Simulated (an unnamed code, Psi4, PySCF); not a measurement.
C4H9O (SMILES CCCC[O]), doublet, geometry from GFN2-xTB. Base run: PySCF with MP2/STO-3G.

Here is a job for PySCF.
```python
from pyscf import gto, scf, mp

mol = gto.M(
    atom='''
C     2.344493   -0.098136   -0.000733
C     0.889376   -0.487780   -0.217044
C    -0.045439    0.718397   -0.092046
C    -1.503545    0.274167   -0.253169
O    -2.008586   -0.487512    0.684477
H     2.657768    0.640522   -0.735936
H     2.484026    0.324898    0.991355
H     2.986962   -0.970203   -0.096705
H     0.584432   -1.230517    0.522492
H     0.774275   -0.934764   -1.207846
H     0.081863    1.166146    0.894993
H     0.198527    1.464322   -0.851034
H    -2.147133    1.186995   -0.351872
H    -1.661335   -0.187190   -1.263307
''',
    basis='sto-3g',
    charge=0,
    spin=1,
    verbose=3,
)

mf = scf.UHF(mol)
mf.kernel()

pt = mp.MP2(mf)
pt.kernel()
print('E(MP2) = %.10f' % pt.e_tot)
```

The same geometry, method and basis name were run in the unnamed code and Psi4 and PySCF, at each program's defaults and at the settings that a row names. The base is PySCF at its defaults. Differences at the defaults can come from grids, fitting, cores and function types together.

```csv
code and settings,ΔE vs base (µEh),basis functions,E (Eh),SCF cycles
"PySCF, defaults (exact integrals, spherical functions, all electrons correlated)",0.0,34,-228.90440,23
"Psi4, defaults (density fitting with its default set, spherical functions, all electrons correlated)",-508,34,-228.90491,24
"unnamed code, defaults (factorised integrals, spherical functions, frozen core)",2030,34,-228.90237,-
"PySCF, frozen core",2008,34,-228.90239,23
"Psi4, exact integrals, spherical functions, frozen core",2008,34,-228.90239,24
"unnamed code, high accuracy, frozen core",2008,34,-228.90239,-
```

Open shells are given as the SCF converged; they aren't shown to be the lowest states, and a large step between rows can be another state.
